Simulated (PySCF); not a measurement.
Ga, charge +1, triplet (a state made from the parent by changing its charge; the spin is typed, not shown lowest).

PySCF was given this input:
```python
from pyscf import gto, scf, dft

mol = gto.M(
    atom='''
Ga    0.00000000    0.00000000    0.00000000
''',
    basis='cc-pvdz',
    charge=1,
    spin=2,
    verbose=4,
)

mf = dft.UKS(mol)
mf.xc = 'b3lyp'
mf.kernel()
mf.analyze()
```

What does this run give for the number of basis functions, HOMO energy?


The number of basis functions is 27. The HOMO energy is -11.39 eV.

These values belong to the state on which the SCF converged, which isn't shown to be the lowest.
